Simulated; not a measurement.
A set of 12 reactions (group exchange), with CCSD(T)/CBS values in kJ/mol:

```
                                                                                                         reaction     ΔE
                                                                `O=[CH][GaH][F]` + CH₄ → `[CH3][GaH][CH]=O` + H–F  104.7
                                                                    `F[SiH2]BC[SiH3]` + BH₃ → `BCB[SiH2]F` + SiH₄  -10.6
                                                          `CCO[SiH3]` + `C=C[SiH3]` → `C=C([SiH3])[SiH3]` + `CCO`   83.9
                                `CC[N](C)[Ge]([CH3])([F])[O]C` + `C=CC` → `C=C[CH2][Ge]([CH3])([F])[O]C` + `CCNC`   22.1
                                                          `C=CC1CC1` + `[CH3][GaH2]` → `C=C[CH2][GaH2]` + `C1CC1`    4.1
                                       `C[O][GeH]([Cl])[O]C` + `BN[SiH2]C` → `CBN[SiH2]C` + `C[O][GeH]([OH])[Cl]`  -99.3
                `[SiH3][GeH2][GeH2][SiH2][SiH2][GeH3]` + GeH₄ → `[SiH3][GeH2][GeH2][SiH2][GeH3]` + `[SiH3][GeH3]`   -5.6
                                                        `C[SiH2]C#N` + `[SiH3]C=S` → `CC([SiH3])=S` + `N#C[SiH3]`   27.6
                                                                      `B/C=C(\F)Cl` + `CC` → `CC/C=C(\F)Cl` + BH₃   73.4
`[SiH3][SiH2][GeH2][SiH2][GeH3]` + `[SiH3][SiH2][GeH3]` → `[SiH3][SiH2][GeH2][GeH2][SiH2][GeH3]` + `[SiH3][SiH3]`  -18.1
                                                           `C=[CH][SnH2][F]` + `C=C` → `C=[CH][SnH2][CH]=C` + H–F   72.5
                                                              `C=[CH][SnH2][Br]` + CH₃SH → `C=CCS` + `[Br][SnH3]`   24.1
```

Program: an electronic-structure code. Geometries: PBE0-D4/def2-TZVP. ΔE: electronic, gas phase. CCSD(T)/CBS is the MP2 limit (def2-TZVPP, def2-QZVPP) plus CCSD(T) − MP2 in def2-TZVPP, frozen cores. This one scheme is used for every species. Double bonds are as drawn, so ΔE can hold a change between cis and trans. DFT in def2-TZVPP. B3LYP here is the variant with VWN-RPA as its local correlation; programs differ in this. def2 core potentials past Kr. For Br, Ga, Ge, Sn outer-core shells are correlated without core-valence functions, which leaves a few kJ/mol of doubt a bond. Scalar relativity is left out up to krypton. One conformer a species, not always the lowest.

Give the mean, mean absolute and largest difference (level minus CCSD(T)/CBS, kJ/mol) for: PBE-D4, r2SCAN-D4, PBE0-D4, B3LYP-D4, ωB97X-V, B2PLYP, PBE, HF/def2-TZVPP, MP2/def2-TZVPP, SCS-MP2/def2-TZVPP, CCSD/def2-TZVPP, HF/def2-QZVPP, MP2/def2-QZVPP, CCSD/CBS(def2). (Estimate.)

The program gave:
```tsv
level	mean	mean absolute	largest
PBE-D4	-0.5	7.1	16.1
r2SCAN-D4	2.2	6.5	16.1
PBE0-D4	-0.8	4.9	-10.3
B3LYP-D4	3.5	6.0	17.6
ωB97X-V	3.0	5.1	15.6
B2PLYP	3.4	6.9	18.7
PBE	0.1	8.8	18.9
HF/def2-TZVPP	7.8	13.3	30.4
MP2/def2-TZVPP	-0.7	3.0	-10.5
SCS-MP2/def2-TZVPP	1.8	3.5	12.5
CCSD/def2-TZVPP	1.2	2.9	8.4
HF/def2-QZVPP	8.5	14.0	33.6
MP2/def2-QZVPP	-0.8	2.5	-7.0
CCSD/CBS(def2)	0.7	2.0	4.3
```

The largest T1 diagnostic in the set is 0.016, for `O=[CH][GaH][F]` (customary mark 0.02).

CCSD(T)/CBS is a level of theory with its own doubt, and the functionals carry their triple-zeta basis error, so these figures describe this set and don't rank the functionals.

Wall-clock times of runs on species here (2 to 23 atoms): PBE-D4/def2-TZVPP single point (46 runs), 0.2 to 12 s each on 2 to 6 threads, plus one NVIDIA H100 GPU for 7 of the runs; B3LYP-D4/def2-TZVPP single point (46 runs), 0.25 to 12 s each on 2 to 6 threads, plus one NVIDIA H100 GPU for 7 of the runs; wB97X-V/def2-TZVPP single point (46 runs), 0.4 to 21 s each on 2 to 6 threads, plus one NVIDIA H100 GPU for 7 of the runs; CCSD(T)/def2-QZVPP single point (10 runs), 0.75 s to 4.8 min each on 2 to 4 threads, plus one NVIDIA H100 GPU for 2 of the runs; PBE0-D4/def2-TZVP relaxation (46 runs), 0.76 s to 4.2 min each on 2 to 6 threads, plus one NVIDIA H100 GPU for 7 of the runs; PBE0-D4/def2-TZVP vibrational analysis (35 runs), 1.2 s to 3.8 min each on 2 to 4 threads. They ran on various AMD EPYC, Arm Neoverse and Intel Xeon processors (where recorded). Some hosts and some GPUs were shared, and the program was a development build.
